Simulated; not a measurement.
def2 core potentials replace the inner electrons of Sn.

Cartesian coordinates (Å):
```xyz
56

Sn     2.8045    -0.0906    -0.7249
Sn     1.1876     2.7319    -0.2933
Sn    -2.0726     2.7328    -0.7227
Sn    -3.7050    -0.0884    -0.2904
Sn    -2.0779    -2.9116    -0.7311
Sn     1.1825    -2.9137    -0.2955
O      2.1397     1.2417     0.7989
O     -0.5828     2.8103     0.8037
O     -2.8750     1.4783     0.8020
O     -2.8812    -1.6609     0.7976
O     -0.5913    -2.9943     0.7959
O      2.1388    -1.4239     0.7957
Sn     1.5446    -0.0981     2.4085
Sn    -1.4185     1.6099     2.3880
Sn    -1.4257    -1.8001     2.3837
O     -0.4287    -0.0962     1.5848
O      0.4764     1.5223     3.4003
O     -2.3056    -0.0937     3.3685
O      0.4810    -1.7349     3.3727
O      1.9929     1.4836    -1.8262
O     -0.3028     2.8108    -1.8190
O     -3.0312     1.2397    -1.8186
O     -3.0333    -1.4128    -1.8221
O     -0.3067    -2.9873    -1.8250
O      1.9897    -1.6619    -1.8273
Sn     0.5358     1.6186    -3.4037
Sn    -2.4208    -0.0853    -3.4023
Sn     0.5340    -1.7931    -3.4060
O     -0.4503    -0.0870    -2.5896
O     -1.3830     1.5301    -4.3842
O     -1.3846    -1.6999    -4.3871
O      1.4071    -0.0868    -4.3950
H      4.5090    -0.0910    -0.8658
H      2.0312     4.2133    -0.1628
H     -2.9252     4.2076    -0.8594
H     -5.4079    -0.0854    -0.1468
H     -2.9333    -4.3842    -0.8738
H      2.0263    -4.3950    -0.1702
H     -2.1486     2.8463     3.3295
H     -2.1609    -3.0338     3.3250
H      0.8508     2.2179     3.9734
H     -3.0315    -0.0909     4.0216
H      0.7883    -2.3332     4.0798
H      1.2464     2.8528    -4.3617
H     -3.8450    -0.0831    -4.3600
H      1.2439    -3.0254    -4.3670
H     -1.7342     2.1389    -5.0621
H     -1.7367    -2.3078    -5.0653
H      2.1229    -0.0868    -5.0592
C      3.3854    -0.0804     3.5602
C      3.5612     1.1648     4.4194
H      4.1762    -0.1878     2.7913
H      3.3650    -1.0157     4.1541
H      4.5371     1.1252     4.9465
H      3.5618     2.0947     3.8151
H      2.7803     1.2498     5.2012
```
Charge +2, spin multiplicity 1.

Q: Give the LUMO, HOMO–LUMO gap, HOMO, total energy and vertical electron affinity (Delta-SCF) at the level PBE0-D3(BJ)/def2-SVP // PBE-D3(BJ)/def2-SVP.

A: 
- LUMO = -7.42 eV
- HOMO–LUMO gap = 5.36 eV
- HOMO = -12.77 eV
- total energy = -4163.1358 Ha
- vertical electron affinity (Delta-SCF) = 6.39 eV
